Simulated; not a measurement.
**Molecular dynamics of C3H10BClSi**

The input (input.yaml):

```yaml
crystal:
  periodic: [false, false, false]
  atoms:
    - { symbol: C, position_ang: [0.344472, 1.922297, 1.098478] }
    - { symbol: B, position_ang: [-0.020481, 0.436889, 1.447246] }
    - { symbol: Cl, position_ang: [-0.251248, 0.021003, 3.171033] }
    - { symbol: Si, position_ang: [-0.242826, -0.949831, 0.060267] }
    - { symbol: C, position_ang: [1.378498, -1.185016, -0.837918] }
    - { symbol: C, position_ang: [-1.550602, -0.395083, -1.152734] }
    - { symbol: H, position_ang: [-0.470755, 2.365145, 0.518154] }
    - { symbol: H, position_ang: [1.227471, 1.955151, 0.455427] }
    - { symbol: H, position_ang: [0.52367, 2.553772, 1.967632] }
    - { symbol: H, position_ang: [-0.641495, -2.201214, 0.634814] }
    - { symbol: H, position_ang: [1.278947, -1.915669, -1.638103] }
    - { symbol: H, position_ang: [1.723111, -0.254249, -1.283836] }
    - { symbol: H, position_ang: [2.157907, -1.538356, -0.165828] }
    - { symbol: H, position_ang: [-2.512183, -0.253148, -0.663611] }
    - { symbol: H, position_ang: [-1.277912, 0.546657, -1.62458] }
    - { symbol: H, position_ang: [-1.689373, -1.130848, -1.94224] }
basis:
  gaussian: { orbitals: STO-3G }
hamiltonian:
  xc: { name: BHLYP }
  dispersion: d4
md:
  timestep: 0.25
  n_steps: 150
  ensemble: nvt_langevin
  temperature: 500.0
  initial_velocities: maxwell_boltzmann
  seed: 589320
  friction: 0.01
scf:
  lower_state_search: "off"
```

Run as:

```bash
$ dft run input.yaml --threads 1 --pin off --max-ram 2048MiB --backend cpu --events-out ev --progress --plain --runs-dir out
```

It starts from a relaxed structure.

Output, in part (one step line in 2, the closing report, with atoms numbered from 0):

```
md step     0: t =     0.00 fs  T =   468.7 K  F+E_penalty+E_count = -24077.65275801 eV  E_kin = 0.969450 eV  (12 SCF iters)
md step     2: t =     0.50 fs  T =   465.3 K  F+E_penalty+E_count = -24077.62523184 eV  E_kin = 0.962383 eV  (12 SCF iters)
md step     4: t =     1.00 fs  T =   440.7 K  F+E_penalty+E_count = -24077.55082853 eV  E_kin = 0.911462 eV  (13 SCF iters)
md step     6: t =     1.50 fs  T =   396.0 K  F+E_penalty+E_count = -24077.45011491 eV  E_kin = 0.819024 eV  (12 SCF iters)
md step     8: t =     2.00 fs  T =   356.3 K  F+E_penalty+E_count = -24077.35402821 eV  E_kin = 0.736858 eV  (12 SCF iters)
md step    10: t =     2.50 fs  T =   323.6 K  F+E_penalty+E_count = -24077.28796063 eV  E_kin = 0.669291 eV  (12 SCF iters)
md step    12: t =     3.00 fs  T =   286.0 K  F+E_penalty+E_count = -24077.25465124 eV  E_kin = 0.591510 eV  (12 SCF iters)
md step    14: t =     3.50 fs  T =   284.7 K  F+E_penalty+E_count = -24077.25643628 eV  E_kin = 0.588814 eV  (12 SCF iters)
md step    16: t =     4.00 fs  T =   308.9 K  F+E_penalty+E_count = -24077.28137035 eV  E_kin = 0.638913 eV  (13 SCF iters)
md step    18: t =     4.50 fs  T =   316.5 K  F+E_penalty+E_count = -24077.30244229 eV  E_kin = 0.654480 eV  (13 SCF iters)
md step    20: t =     5.00 fs  T =   324.7 K  F+E_penalty+E_count = -24077.30517272 eV  E_kin = 0.671601 eV  (13 SCF iters)
md step    22: t =     5.50 fs  T =   335.8 K  F+E_penalty+E_count = -24077.28147388 eV  E_kin = 0.694568 eV  (13 SCF iters)
md step    24: t =     6.00 fs  T =   323.5 K  F+E_penalty+E_count = -24077.23237077 eV  E_kin = 0.669077 eV  (12 SCF iters)
md step    26: t =     6.50 fs  T =   285.9 K  F+E_penalty+E_count = -24077.17472989 eV  E_kin = 0.591358 eV  (12 SCF iters)
md step    28: t =     7.00 fs  T =   268.1 K  F+E_penalty+E_count = -24077.13639421 eV  E_kin = 0.554437 eV  (12 SCF iters)
md step    30: t =     7.50 fs  T =   273.2 K  F+E_penalty+E_count = -24077.14441296 eV  E_kin = 0.565015 eV  (12 SCF iters)
md step    32: t =     8.00 fs  T =   296.8 K  F+E_penalty+E_count = -24077.19253414 eV  E_kin = 0.613763 eV  (12 SCF iters)
md step    34: t =     8.50 fs  T =   332.3 K  F+E_penalty+E_count = -24077.25685221 eV  E_kin = 0.687345 eV  (12 SCF iters)
md step    36: t =     9.00 fs  T =   349.1 K  F+E_penalty+E_count = -24077.30767133 eV  E_kin = 0.721968 eV  (13 SCF iters)
md step    38: t =     9.50 fs  T =   365.1 K  F+E_penalty+E_count = -24077.32094509 eV  E_kin = 0.754995 eV  (13 SCF iters)
md step    40: t =    10.00 fs  T =   349.3 K  F+E_penalty+E_count = -24077.29391509 eV  E_kin = 0.722362 eV  (13 SCF iters)
md step    42: t =    10.50 fs  T =   343.9 K  F+E_penalty+E_count = -24077.24044544 eV  E_kin = 0.711195 eV  (13 SCF iters)
md step    44: t =    11.00 fs  T =   327.5 K  F+E_penalty+E_count = -24077.17768871 eV  E_kin = 0.677251 eV  (13 SCF iters)
md step    46: t =    11.50 fs  T =   295.1 K  F+E_penalty+E_count = -24077.12223835 eV  E_kin = 0.610352 eV  (13 SCF iters)
md step    48: t =    12.00 fs  T =   267.4 K  F+E_penalty+E_count = -24077.08604869 eV  E_kin = 0.553024 eV  (13 SCF iters)
md step    50: t =    12.50 fs  T =   278.2 K  F+E_penalty+E_count = -24077.07623255 eV  E_kin = 0.575394 eV  (13 SCF iters)
md step    52: t =    13.00 fs  T =   282.2 K  F+E_penalty+E_count = -24077.08936424 eV  E_kin = 0.583537 eV  (13 SCF iters)
md step    54: t =    13.50 fs  T =   305.3 K  F+E_penalty+E_count = -24077.11840130 eV  E_kin = 0.631371 eV  (13 SCF iters)
md step    56: t =    14.00 fs  T =   334.5 K  F+E_penalty+E_count = -24077.15108734 eV  E_kin = 0.691757 eV  (13 SCF iters)
md step    58: t =    14.50 fs  T =   344.5 K  F+E_penalty+E_count = -24077.17198536 eV  E_kin = 0.712529 eV  (17 SCF iters)
md step    60: t =    15.00 fs  T =   351.9 K  F+E_penalty+E_count = -24077.17213731 eV  E_kin = 0.727790 eV  (17 SCF iters)
md step    62: t =    15.50 fs  T =   330.2 K  F+E_penalty+E_count = -24077.14985895 eV  E_kin = 0.682918 eV  (12 SCF iters)
md step    64: t =    16.00 fs  T =   293.8 K  F+E_penalty+E_count = -24077.12611331 eV  E_kin = 0.607706 eV  (12 SCF iters)
md step    66: t =    16.50 fs  T =   291.1 K  F+E_penalty+E_count = -24077.12244994 eV  E_kin = 0.601967 eV  (12 SCF iters)
md step    68: t =    17.00 fs  T =   321.4 K  F+E_penalty+E_count = -24077.15577110 eV  E_kin = 0.664749 eV  (11 SCF iters)
md step    70: t =    17.50 fs  T =   334.8 K  F+E_penalty+E_count = -24077.21191640 eV  E_kin = 0.692394 eV  (12 SCF iters)
md step    72: t =    18.00 fs  T =   377.0 K  F+E_penalty+E_count = -24077.27624042 eV  E_kin = 0.779784 eV  (12 SCF iters)
md step    74: t =    18.50 fs  T =   383.4 K  F+E_penalty+E_count = -24077.33361157 eV  E_kin = 0.792895 eV  (12 SCF iters)
md step    76: t =    19.00 fs  T =   413.5 K  F+E_penalty+E_count = -24077.35733875 eV  E_kin = 0.855212 eV  (12 SCF iters)
md step    78: t =    19.50 fs  T =   397.9 K  F+E_penalty+E_count = -24077.34654454 eV  E_kin = 0.822999 eV  (12 SCF iters)
md step    80: t =    20.00 fs  T =   370.2 K  F+E_penalty+E_count = -24077.30783585 eV  E_kin = 0.765554 eV  (12 SCF iters)
md step    82: t =    20.50 fs  T =   361.3 K  F+E_penalty+E_count = -24077.24567925 eV  E_kin = 0.747310 eV  (12 SCF iters)
md step    84: t =    21.00 fs  T =   329.6 K  F+E_penalty+E_count = -24077.17403901 eV  E_kin = 0.681578 eV  (11 SCF iters)
md step    86: t =    21.50 fs  T =   297.7 K  F+E_penalty+E_count = -24077.10756143 eV  E_kin = 0.615724 eV  (11 SCF iters)
md step    88: t =    22.00 fs  T =   299.6 K  F+E_penalty+E_count = -24077.06716445 eV  E_kin = 0.619567 eV  (12 SCF iters)
md step    90: t =    22.50 fs  T =   276.3 K  F+E_penalty+E_count = -24077.05415360 eV  E_kin = 0.571348 eV  (12 SCF iters)
md step    92: t =    23.00 fs  T =   273.4 K  F+E_penalty+E_count = -24077.06346294 eV  E_kin = 0.565359 eV  (12 SCF iters)
md step    94: t =    23.50 fs  T =   275.8 K  F+E_penalty+E_count = -24077.08434822 eV  E_kin = 0.570415 eV  (13 SCF iters)
md step    96: t =    24.00 fs  T =   262.3 K  F+E_penalty+E_count = -24077.10859903 eV  E_kin = 0.542575 eV  (13 SCF iters)
md step    98: t =    24.50 fs  T =   248.6 K  F+E_penalty+E_count = -24077.12419667 eV  E_kin = 0.514051 eV  (13 SCF iters)
md step   100: t =    25.00 fs  T =   240.0 K  F+E_penalty+E_count = -24077.12624484 eV  E_kin = 0.496297 eV  (12 SCF iters)
md step   102: t =    25.50 fs  T =   247.7 K  F+E_penalty+E_count = -24077.11714433 eV  E_kin = 0.512307 eV  (12 SCF iters)
md step   104: t =    26.00 fs  T =   252.8 K  F+E_penalty+E_count = -24077.10081171 eV  E_kin = 0.522901 eV  (12 SCF iters)
md step   106: t =    26.50 fs  T =   226.1 K  F+E_penalty+E_count = -24077.09589514 eV  E_kin = 0.467575 eV  (13 SCF iters)
md step   108: t =    27.00 fs  T =   232.0 K  F+E_penalty+E_count = -24077.11866933 eV  E_kin = 0.479794 eV  (13 SCF iters)
md step   110: t =    27.50 fs  T =   249.1 K  F+E_penalty+E_count = -24077.16788988 eV  E_kin = 0.515143 eV  (13 SCF iters)
md step   112: t =    28.00 fs  T =   285.2 K  F+E_penalty+E_count = -24077.23056367 eV  E_kin = 0.589925 eV  (13 SCF iters)
md step   114: t =    28.50 fs  T =   295.1 K  F+E_penalty+E_count = -24077.28523178 eV  E_kin = 0.610400 eV  (12 SCF iters)
md step   116: t =    29.00 fs  T =   300.9 K  F+E_penalty+E_count = -24077.31661354 eV  E_kin = 0.622377 eV  (12 SCF iters)
md step   118: t =    29.50 fs  T =   307.0 K  F+E_penalty+E_count = -24077.31751438 eV  E_kin = 0.635000 eV  (12 SCF iters)
md step   120: t =    30.00 fs  T =   279.4 K  F+E_penalty+E_count = -24077.28901838 eV  E_kin = 0.577847 eV  (12 SCF iters)
md step   122: t =    30.50 fs  T =   261.5 K  F+E_penalty+E_count = -24077.24411866 eV  E_kin = 0.540892 eV  (12 SCF iters)
md step   124: t =    31.00 fs  T =   230.5 K  F+E_penalty+E_count = -24077.19769041 eV  E_kin = 0.476771 eV  (12 SCF iters)
md step   126: t =    31.50 fs  T =   209.7 K  F+E_penalty+E_count = -24077.16762793 eV  E_kin = 0.433739 eV  (12 SCF iters)
md step   128: t =    32.00 fs  T =   218.0 K  F+E_penalty+E_count = -24077.16882803 eV  E_kin = 0.450901 eV  (11 SCF iters)
md step   130: t =    32.50 fs  T =   227.0 K  F+E_penalty+E_count = -24077.20078612 eV  E_kin = 0.469498 eV  (11 SCF iters)
md step   132: t =    33.00 fs  T =   266.4 K  F+E_penalty+E_count = -24077.25011378 eV  E_kin = 0.550996 eV  (12 SCF iters)
md step   134: t =    33.50 fs  T =   279.4 K  F+E_penalty+E_count = -24077.29493055 eV  E_kin = 0.577763 eV  (12 SCF iters)
md step   136: t =    34.00 fs  T =   287.8 K  F+E_penalty+E_count = -24077.32050564 eV  E_kin = 0.595235 eV  (12 SCF iters)
md step   138: t =    34.50 fs  T =   302.6 K  F+E_penalty+E_count = -24077.32008058 eV  E_kin = 0.625768 eV  (11 SCF iters)
md step   140: t =    35.00 fs  T =   290.6 K  F+E_penalty+E_count = -24077.29713018 eV  E_kin = 0.600934 eV  (11 SCF iters)
md step   142: t =    35.50 fs  T =   253.7 K  F+E_penalty+E_count = -24077.25875500 eV  E_kin = 0.524718 eV  (11 SCF iters)
md step   144: t =    36.00 fs  T =   250.6 K  F+E_penalty+E_count = -24077.22634013 eV  E_kin = 0.518223 eV  (12 SCF iters)
md step   146: t =    36.50 fs  T =   249.3 K  F+E_penalty+E_count = -24077.21651258 eV  E_kin = 0.515673 eV  (12 SCF iters)
md step   148: t =    37.00 fs  T =   253.9 K  F+E_penalty+E_count = -24077.23467663 eV  E_kin = 0.525068 eV  (12 SCF iters)
md step   150: t =    37.50 fs  T =   261.0 K  F+E_penalty+E_count = -24077.27128127 eV  E_kin = 0.539748 eV  (12 SCF iters)
Total energy: -24077.27144470 eV, -884.8234054319 hartree
Atom 0 at     0.105688     1.967746     0.924230 Å, force     0.923867    -0.430673     0.051654 eV/Å
Atom 1 at    -0.111054     0.445657     1.358590 Å, force    -0.209466     0.801703     0.368065 eV/Å
Atom 2 at    -0.265394     0.117697     3.134618 Å, force     0.098311     0.055958    -0.717725 eV/Å
Atom 3 at    -0.174985    -0.941771    -0.024452 Å, force    -0.646049    -0.037389    -0.076410 eV/Å
Atom 4 at     1.587849    -0.996452    -0.563462 Å, force     0.335511     1.870998    -0.911645 eV/Å
Atom 5 at    -1.488576    -0.448266    -1.255502 Å, force     0.087772     0.084825     1.423660 eV/Å
Atom 6 at    -0.565746     2.249506     0.105612 Å, force    -0.181664     0.009263     0.343471 eV/Å
Atom 7 at     1.128859     2.093618     0.477664 Å, force    -0.899148    -0.177016     0.733966 eV/Å
Atom 8 at    -0.004760     2.644570     1.784378 Å, force     0.065583     0.002615    -0.601482 eV/Å
Atom 9 at    -0.561790    -2.234337     0.459123 Å, force     0.165490    -0.014424     0.088045 eV/Å
Atom 10 at     1.853454    -1.676617    -1.337941 Å, force    -0.129499    -0.876661    -0.762633 eV/Å
Atom 11 at     2.007625    -0.011561    -0.882340 Å, force    -0.669233    -0.909084     0.523593 eV/Å
Atom 12 at     2.105322    -1.298670     0.309625 Å, force     1.084252    -0.333277     0.988549 eV/Å
Atom 13 at    -2.426773    -0.643248    -0.777340 Å, force    -0.767243    -0.673263     0.243203 eV/Å
Atom 14 at    -1.550438     0.603905    -1.403091 Å, force     0.577859     1.044855    -0.673744 eV/Å
Atom 15 at    -1.473883    -0.971555    -2.179363 Å, force     0.163656    -0.418431    -1.020568 eV/Å
Dipole moment:     0.056725     0.085997    -0.439268 e Å
```

The run went to its last step. The mean temperature of the second half is 44 % below the set value. A run of 0.037 ps of so small a system gives no equilibrium averages. Limits of this set-up: minimal basis.

The same pairs are bonded in the first frame and the last. Pairs count as bonded within 1.25 times the sum of covalent radii (0.12 Å more for H–H).

Last frame:

```xyz
16
Properties=species:S:1:pos:R:3
C 0.106 1.968 0.924
B -0.111 0.446 1.359
Cl -0.265 0.118 3.135
Si -0.175 -0.942 -0.025
C 1.588 -0.997 -0.564
C -1.489 -0.448 -1.256
H -0.566 2.249 0.106
H 1.129 2.094 0.478
H -0.005 2.645 1.784
H -0.562 -2.234 0.459
H 1.853 -1.677 -1.338
H 2.008 -0.012 -0.882
H 2.105 -1.299 0.310
H -2.427 -0.643 -0.777
H -1.550 0.604 -1.403
H -1.474 -0.972 -2.179
```

Run time: 4.9 min on 1 thread of Intel(R) Xeon(R) 6975P-C (Granite Rapids), with other jobs on the host, peak memory 0.12 GiB.
